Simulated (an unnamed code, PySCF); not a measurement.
C2H2F2. Atoms are numbered in the order given.

```xyz
6

F      0.0000     1.3928    -0.5468
C      0.0000     0.6659     0.5708
C      0.0000    -0.6659     0.5708
F      0.0000    -1.3928    -0.5468
H      0.0000     1.2468     1.4962
H      0.0000    -1.2468     1.4962
```

Coordinates come from a B3LYP-D3(BJ)/def2-SVP optimisation.

Vertical ionisation energy (IE) and electron affinity (EA) in eV. Rows of orbital energies are one-electron estimates. Where ΔSCF, EOM or ADC give a negative EA the extra electron is unbound and the value depends on the basis.

```csv
level,IE,EA
"−ε(HOMO), −ε(LUMO), r2SCAN/def2-TZVPD (PySCF)",6.54,0.52
"−ε(HOMO), −ε(LUMO), PBE/def2-TZVPD (PySCF)",6.31,0.79
ADC(2)/aug-cc-pVDZ (PySCF),9.78,-0.67
"ΔSCF, PBE0/def2-SVPD (unnamed code), final states of multiplicity 2 and 2",10.38,-1.79
"ΔSCF, PBE/def2-SVPD (unnamed code), final states of multiplicity 2 and 2",…,…
```

Task: Complete the blanks. (An estimate is asked for; the answer gives what the named calculation found.)

Result: 
- ΔSCF, PBE/def2-SVPD (unnamed code), final states of multiplicity 2 and 2, IE: 10.23
- ΔSCF, PBE/def2-SVPD (unnamed code), final states of multiplicity 2 and 2, EA: -1.63

Task: What vertical singlet–triplet gap does ΔSCF give with PBE0/def2-SVPD (unnamed code) and with PBE/def2-SVPD (unnamed code)? (Estimate from the structure and the level; the computed values follow.)

Result: 4.37 and 4.50 eV (triplet above singlet where positive).

Computed lowest 1s main lines (those of the lightest heavy element) from CVS-ADC(2)-x/aug-cc-pVDZ (PySCF, non-relativistic), with pole strengths:
294.9 eV (1.48), 294.9 eV (1.48).

Task: Beyond the first one, list the lowest photoelectron lines from ADC(2)/aug-cc-pVDZ (PySCF) with their pole strengths (two spins summed). (Estimate from the structure and the level; the computed values follow.)

Result: 12.78 eV (1.76), 13.54 eV (1.74), 14.72 eV (1.73), 15.80 eV (1.73), 16.07 eV (1.76).
